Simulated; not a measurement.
Values are calculated unless marked as measured or tabulated.
Level of theory: scalar-relativistic Kohn-Sham, BLYP, spin-unpolarised, spherical densities, finite nucleus; Fermi nuclear charge, rms radius of each element as measured or else 0.836 A^(1/3) + 0.57 fm (a radial shooting solver on a logarithmic mesh with Libxc functionals). Each species is in its NIST ground configuration. Rank Db+, Rf+, Bh+, Sg+, Hs+ by mean radius of the outermost orbital (bohr), largest first.

Answer. Rf+ 3.03, Db+ 2.91, Sg+ 2.80, Bh+ 2.70, Hs+ 2.61.

Run times: 10 timed runs behind this needed 0.18 to 0.19 s of wall time each (median 0.18 s), on one thread (processor not recorded).
